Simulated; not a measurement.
Input (B3LYP-D3(BJ)/def2-TZVP):

Input:
```yaml
crystal:
  periodic: [false, false, false]
  atoms:
    - {symbol: N, position_ang: [-0.90421967, -0.31295695, 0.09266071]}
    - {symbol: C, position_ang: [0.37234749, -0.15953026, -0.04036144]}
    - {symbol: O, position_ang: [1.24495073, -1.03657413, -0.08714709]}
    - {symbol: H, position_ang: [-1.39864361, 0.58385755, 0.10134269]}
    - {symbol: H, position_ang: [0.76926628, 0.94815597, -0.12901990]}
basis:
  gaussian:
    orbitals: def2-TZVP
hamiltonian:
  xc: b3lyp
  dispersion: d3bj
total_charge: -1
relax: {f_tol: 0.002, max_steps: 150}
```

Output:

```
Functional definition: B3LYP
integrals: 0.02 GiB planned
574 factors; their error is unknown
mean field: 0.25 GiB planned
mean field evaluation 1: about -4606.6430 eV, gradient 3.4e1 eV
mean field evaluation 2: about -4601.1338 eV, gradient 6.0e1 eV
mean field evaluation 4: about -4608.8349 eV, gradient 4.8e0 eV
mean field evaluation 8: about -4608.8761 eV, gradient 3.5e-1 eV
mean field -4608.87622589 eV, -169.3730772930 hartree, gradient 5.9e-5 eV, S^2 0.000000; 0 other end points of the search recorded, 0 dependent functions left out
the calculation of the forces begins
reference -4608.87642390 eV, -169.3730845695 hartree; 12, 12 occupied and 93, 93 virtual orbitals, 574 factors
relax step   1: F+E_penalty+E_count = -4608.97196192 eV  Δ(F+E_penalty+E_count) = +0.000e0 eV  max|allowed force component| = 1.507e0 eV/Å  Δτ_max = 0.0000 Å  (26 SCF iters, accepted)
these checks for a lower state are left out or cut short: starts, cluster_reference, orbital_swaps, neighbouring_geometries, increment
integrals: 0.02 GiB planned
574 factors; their error is unknown
mean field: 0.25 GiB planned
mean field evaluation 16: about -4608.8994 eV, gradient 2.1e0 eV
mean field -4608.91290645 eV, -169.3744252788 hartree, gradient 2.0e-5 eV, S^2 0.000000; 0 other end points of the search recorded, 0 dependent functions left out
the calculation of the forces begins
reference -4608.91310319 eV, -169.3744325088 hartree; 12, 12 occupied and 93, 93 virtual orbitals, 574 factors
relax step   2: F+E_penalty+E_count = -4609.00860150 eV  Δ(F+E_penalty+E_count) = -3.664e-2 eV  max|allowed force component| = 7.374e-1 eV/Å  Δτ_max = 0.0211 Å  (32 SCF iters, accepted)
these checks for a lower state are left out or cut short: starts, cluster_reference, orbital_swaps, neighbouring_geometries, increment
integrals: 0.02 GiB planned
574 factors; their error is unknown
mean field: 0.25 GiB planned
mean field -4608.92630930 eV, -169.3749178244 hartree, gradient 1.9e-5 eV, S^2 0.000000; 0 other end points of the search recorded, 0 dependent functions left out
the calculation of the forces begins
reference -4608.92650454 eV, -169.3749249993 hartree; 12, 12 occupied and 93, 93 virtual orbitals, 574 factors
relax step   3: F+E_penalty+E_count = -4609.02209231 eV  Δ(F+E_penalty+E_count) = -1.349e-2 eV  max|allowed force component| = 1.539e-1 eV/Å  Δτ_max = 0.0329 Å  (31 SCF iters, accepted)
these checks for a lower state are left out or cut short: starts, cluster_reference, orbital_swaps, neighbouring_geometries, increment
integrals: 0.02 GiB planned
574 factors; their error is unknown
mean field: 0.25 GiB planned
mean field evaluation 32: about -4608.9271 eV, gradient 3.6e-1 eV
mean field -4608.92730874 eV, -169.3749545530 hartree, gradient 2.2e-5 eV, S^2 0.000000; 0 other end points of the search recorded, 0 dependent functions left out
the calculation of the forces begins
reference -4608.92750378 eV, -169.3749617207 hartree; 12, 12 occupied and 93, 93 virtual orbitals, 574 factors
relax step   4: F+E_penalty+E_count = -4609.02308952 eV  Δ(F+E_penalty+E_count) = -9.972e-4 eV  max|allowed force component| = 7.471e-2 eV/Å  Δτ_max = 0.0094 Å  (32 SCF iters, accepted)
these checks for a lower state are left out or cut short: starts, cluster_reference, orbital_swaps, neighbouring_geometries, increment
integrals: 0.02 GiB planned
574 factors; their error is unknown
mean field: 0.25 GiB planned
mean field -4608.92764240 eV, -169.3749668148 hartree, gradient 2.2e-5 eV, S^2 0.000000; 0 other end points of the search recorded, 0 dependent functions left out
the calculation of the forces begins
reference -4608.92783764 eV, -169.3749739896 hartree; 12, 12 occupied and 93, 93 virtual orbitals, 574 factors
relax step   5: F+E_penalty+E_count = -4609.02341735 eV  Δ(F+E_penalty+E_count) = -3.278e-4 eV  max|allowed force component| = 3.649e-2 eV/Å  Δτ_max = 0.0049 Å  (32 SCF iters, accepted)
these checks for a lower state are left out or cut short: starts, cluster_reference, orbital_swaps, neighbouring_geometries, increment
integrals: 0.02 GiB planned
574 factors; their error is unknown
mean field: 0.25 GiB planned
mean field -4608.92766044 eV, -169.3749674780 hartree, gradient 2.2e-5 eV, S^2 0.000000; 0 other end points of the search recorded, 0 dependent functions left out
the calculation of the forces begins
reference -4608.92785567 eV, -169.3749746522 hartree; 12, 12 occupied and 93, 93 virtual orbitals, 574 factors
relax step   6: F+E_penalty+E_count = -4609.02343344 eV  Δ(F+E_penalty+E_count) = -1.610e-5 eV  max|allowed force component| = 1.699e-3 eV/Å  Δτ_max = 0.0006 Å  (33 SCF iters, accepted)
integrals: 0.02 GiB planned
574 factors; their error is unknown
mean field: 0.25 GiB planned
mean field evaluation 64: about -4608.9250 eV, gradient 3.2e-2 eV
mean field -4608.92766044 eV, -169.3749674780 hartree, gradient 2.2e-5 eV, S^2 0.000000; 1 other end points of the search recorded, 0 dependent functions left out
the calculation of the forces begins
reference -4608.92785567 eV, -169.3749746522 hartree; 12, 12 occupied and 93, 93 virtual orbitals, 574 factors
Total energy: -4609.02362867 eV, -169.3784942450 hartree
Atom 0 at    -0.929264    -0.323882     0.095612 Å, force     0.000137     0.001588    -0.000078 eV/Å
Atom 1 at     0.370461    -0.154672    -0.040317 Å, force    -0.000390     0.000176     0.000009 eV/Å
Atom 2 at     1.266404    -1.026308    -0.089829 Å, force    -0.000321    -0.000632     0.000067 eV/Å
Atom 3 at    -1.352115     0.605789     0.095804 Å, force     0.001191    -0.001699    -0.000042 eV/Å
Atom 4 at     0.728216     0.922025    -0.123795 Å, force    -0.000617     0.000566     0.000043 eV/Å
Dipole moment:    -0.018167     0.514609    -0.021216 e Å
```
